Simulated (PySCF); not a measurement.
Changes within a family of molecules, several properties at once.

PySCF, CAM-B3LYP/def2-SVPD, density fitting, gas phase; each molecule at its own PBE0-D3(BJ)/def2-SVP geometry, one conformer. Singlet excitations by full TDDFT with frozen cores, triplets by Tamm–Dancoff TDDFT and ionisation energies by ΔSCF, from the lowest of the holes tried. 

Torsions of the conformers computed, which needn't be the lowest (atom-mapped SMILES):
- `[CH3:1][N:2]([CH3:3])[AlH-:4]1[O+:5]([CH3:6])[AlH2-:7][O+:8]1[CH3:9]`: C1–N2–Al4–O5 46°
- `[CH2:1]=[C:2]([CH3:3])[AlH-:4]1[O+:5]([CH3:6])[AlH2-:7][O+:8]1[CH3:9]`: C1–C2–Al4–O5 137°
- `[CH3:1][O+:2]1[AlH2-:3][O+:4]([CH3:5])[AlH-:6]1[N:7]([SiH3:8])[SiH3:9]`: O4–Al6–N7–Si8 -132°

Reference: `C[O+]1[AlH2-][O+](C)[AlH-]1[CH3]`, with HOMO energy -8.83 eV, LUMO energy 0.56 eV, lowest singlet excitation 6.36 eV, lowest triplet excitation 5.96 eV, mean polarisability 96.1 au, dipole moment 0.54 D and vertical ionisation energy 9.55 eV.

Changes against it:

| molecule | Δ HOMO energy (eV) | Δ LUMO energy (eV) | Δ lowest singlet excitation (eV) | Δ lowest triplet excitation (eV) | Δ mean polarisability (au) | Δ dipole moment (D) | Δ vertical ionisation energy (eV) |
| --- | --- | --- | --- | --- | --- | --- | --- |
| C=[C](C)[AlH-]1[O+](C)[AlH2-][O+]1C | +0.25 | -0.16 | -0.56 | -1.82 | +23.7 | +0.01 | -0.24 |
| C[O+]1[AlH2-][O+](C)[AlH-]1[N]([SiH3])[SiH3] | +0.05 | -0.12 | +0.04 | +0.04 | +44.5 | +0.05 | -0.30 |
| C[O+]1[AlH2-][O+](C)[AlH-]1[Cl] | -0.52 | -0.21 | +0.05 | +0.01 | -1.3 | +0.72 | +0.70 |

Rows whose labels were lost:

```csv
row,Δ HOMO energy (eV),Δ LUMO energy (eV),Δ lowest singlet excitation (eV),Δ lowest triplet excitation (eV),Δ mean polarisability (au),Δ dipole moment (D),Δ vertical ionisation energy (eV)
P,-0.33,-0.30,-0.69,-1.16,+7.1,+0.08,+0.45
Q,+1.53,+0.02,-0.90,-0.77,+20.4,+0.17,-1.66
```

Problem. Which row belongs to which of `C#[C][AlH-]1[O+](C)[AlH2-][O+]1C` and `C[N](C)[AlH-]1[O+](C)[AlH2-][O+]1C`?

Solution. P = `C#[C][AlH-]1[O+](C)[AlH2-][O+]1C` and Q = `C[N](C)[AlH-]1[O+](C)[AlH2-][O+]1C`. P and Q are told apart most clearly by the vertical ionisation energy (+0.45 against -1.66 eV).

Problem. Which row has the smallest HOMO–LUMO gap and which the largest, and does the HOMO or the LUMO shift more there?

Solution. Smallest, counted from the reference: Q, -1.51 eV (HOMO +1.53, LUMO +0.02), the larger shift being that of the HOMO. Largest: `C[O+]1[AlH2-][O+](C)[AlH-]1[Cl]`, +0.31 eV (HOMO -0.52, LUMO -0.21), the larger shift being that of the HOMO.

Run times: 6 timed runs behind this (TDDFT CAM-B3LYP/def2-SVPD; inputs of 16 to 24 atoms) took 4.7 to 11 min of wall time each (median 8.7 min), on one thread of Arm Neoverse N1 or Arm Neoverse V2. The hosts were shared with other jobs, which can slow a run.
